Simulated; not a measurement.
The gradient vanishes at this geometry of GeH2(OH)2 (point group Cs).

```xyz
7

Ge    -0.2514     0.0000    -0.4135
O     -0.2707     0.0000     1.3655
H     -1.1527     0.0000     1.7544
O      1.4747     0.0000    -0.7893
H      1.9947     0.0000     0.0244
H     -0.8973     1.2692    -0.9707
H     -0.8973    -1.2692    -0.9707
```
Charge 0, spin multiplicity 1.

**Question.** A frequency calculation with frozen-core MP2/def2-TZVP, restricted as run follows. What does it show?

**Answer.** First-order saddle, 207i cm⁻¹. Harmonic wavenumbers (cm⁻¹): 207i, 45, 235, 604, 654, 712, 733, 792, 894, 930, 941, 2222, 2232, 3838, 3856. The lowest imaginary mode moves mainly H5, H3. Stepping along it and relaxing lowers the energy by 0.87 kcal/mol: the bonds are kept, in a shape that is tetrahedral (that point against this one: sorted bond angles differing by up to 9°; H–O–Ge–O torsions 80° against 0/180°), and the point group is then Cs (minimum). Another start of this set ends 1.40 kcal/mol lower than the final point (tetrahedral; that end against this one: another conformation, H–O–Ge–O torsions 62/63° against 80°; C2).
